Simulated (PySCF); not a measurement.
Symmetry of computed structures. Theory: PBE0-D3(BJ)/def2-SVP geometry optimisation, gas phase in PySCF 2.14.0. The symmetry is that of the one conformer found, every atom within 0.08 Å of its image; none is proved a minimum here.

Q: Point group, rotor type and polarity of `[BH2:1][CH2:2][CH2:3][O:4][CH3:5]` with H–B1–C2–C3 0° and 180°, B1–C2–C3–O4 179°, C2–C3–O4–C5 180°, H–C5–O4–C3 61° (nearest H)?

A: Cs; near-prolate asymmetric top; symmetry number 1; 2 operations, which sort the 14 atoms into 11 sets; dipole 0.91 D, in the ab plane, which is the mirror; A, B, C = 22085, 2192, 2071 MHz; heavy atoms equivalent by symmetry: none.

Q: Point group, rotor type and polarity of `[CH:1]#[C:2][SiH:3]1[CH2:4][CH2:5][CH2:6]1` with C2–Si3–C4–C5 -136°, Si3–C4–C5–C6 23°, C4–C5–C6–Si3 -23°, C2–Si3–C6–C5 136°?

A: Cs; near-prolate asymmetric top; symmetry number 1; 2 operations, which sort the 14 atoms into 11 sets; dipole 0.52 D, in the ac plane, which is the mirror; A, B, C = 7150, 1722, 1587 MHz; heavy atoms equivalent by symmetry: C4/C6.

Q: `[CH2:1]=[C:2]([Cl:3])[O:4][SiH3:5]` with C1–C2–O4–Si5 -179°, H–Si5–O4–C2 61° (nearest H): symmetry, top, dipole?

A: Cs; asymmetric top; symmetry number 1; 2 operations, which sort the 10 atoms into 9 sets; dipole 0.75 D, in the ab plane, which is the mirror; A, B, C = 4947, 2304, 1602 MHz; heavy atoms equivalent by symmetry: none.

Q: `[CH:1]#[C:2][CH:3]1[CH2:4][SiH2:5][CH2:6]1` with C2–C3–C4–Si5 -149°, C3–C4–Si5–C6 19°, C4–Si5–C6–C3 -19°, C2–C3–C6–Si5 149°: symmetry, top, dipole?

A: Cs; near-prolate asymmetric top; symmetry number 1; 2 operations, which sort the 14 atoms into 11 sets; dipole 0.38 D, in the ac plane, which is the mirror; A, B, C = 8390, 1684, 1508 MHz; heavy atoms equivalent by symmetry: C4/C6.

Q: What symmetry has `[CH3:1][C:2]1=[CH:3][SiH2:4][CH:5]=[CH:6]1` with H–C1–C2–C3 -1° (nearest H)?

A: Cs; asymmetric top; symmetry number 1; 2 operations, which sort the 14 atoms into 12 sets; dipole 1.10 D, in the ab plane, which is the mirror; heavy atoms equivalent by symmetry: none.

Run times: 5 timed runs behind this (PBE0-D3(BJ)/def2-SVP geometry optimisation; inputs of 10 to 14 atoms) needed 17 s to 2.5 min of wall time each (median 49 s), on one thread of Arm Neoverse N1 or Arm Neoverse V2 (where recorded). Some hosts were shared with other jobs, which can slow a run.
